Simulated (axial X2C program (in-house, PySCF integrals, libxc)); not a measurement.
## Low determinants of DsH at the PBE0 level, with spin–orbit coupling

Calculated with an axial X2C code built on PySCF integrals. Two-component (2c) means X2C with spin–orbit coupling and atomic mean-field two-electron Coulomb and Gaunt terms. Basis: Ds dyall-cv3z [14s16p12d9f4g], H dyall-v3z [6s2p1d] (cores contracted in-house); Gaussian nuclei, density fitting, unrestricted open shells. Masses: Ds 281 u (mass number), H 1.008 u.

Search at 1.555 Å (vertical energies from the lowest determinant):

| ΔE (eV) | state | electrons beyond evenly filled partner blocks | electrons in ±ω = 1/2, 3/2, 5/2, 7/2 |
| --- | --- | --- | --- |
| 0.00 | Ω = 5/2 | ω = 5/2 | 58 34 15 4 |
| 0.57 | Ω = 3/2 | ω = 3/2 | 58 33 16 4 |
| 1.51 | Ω = 1/2 | ω = 1/2 | 57 34 16 4 |
| 1.54 | Ω = 9/2 | ω = 1/2, ω = 3/2, ω = 5/2 | 59 33 15 4 |
| 1.65 | Ω = 7/2 | ω = -1/2, ω = 3/2, ω = 5/2 | 59 33 15 4 |
| 1.76 | Ω = 1/2 | ω = -1/2, ω = -3/2, ω = 5/2 | 59 33 15 4 |
| 1.92 | Ω = 3/2 | ω = 1/2, ω = -3/2, ω = 5/2 | 59 33 15 4 |

Lowest determinant, Ω = 5/2 (⟨Sz⟩ = 0.51, ⟨Lz⟩ = 1.99 at PBE0): Re = 1.553 Å, ωe = 2575.5 cm⁻¹.

The determinant in row 2 of the search, Ω = 3/2 (⟨Sz⟩ = 0.19, ⟨Lz⟩ = 1.31 at PBE0), was followed along the bond at PBE0; measured from the minimum of the lowest determinant it gives:

Te = 0.571 eV (4605 cm⁻¹), Re = 1.567 Å, ωe = 2507.5 cm⁻¹.

(1) Compare the bond of the determinant in row 2 with that of the lowest one.

The search compares states at one distance, so a state with another bond length can lie lower; it is not exhaustive and yields mostly the lowest determinant of each block pattern, so other components and higher states of one pattern are missing. These are energies of single determinants, not of spin-adapted states; PBE0 term energies can be off by some tenths of an eV, and the functional has no current term.

Answers

(1) At PBE0 its Re is 0.014 Å longer and its force constant, which goes as ωe², is 0.95 times that of the lowest determinant. T0 ≈ Te + Δωe/2 = 4605 + (-34) = 4571 cm⁻¹.

Run times: 3 timed runs behind this (inputs of 2 atoms) needed 13 to 58 s of wall time each, on one thread of Intel Xeon at 2.3 GHz. The hosts were shared with other jobs.
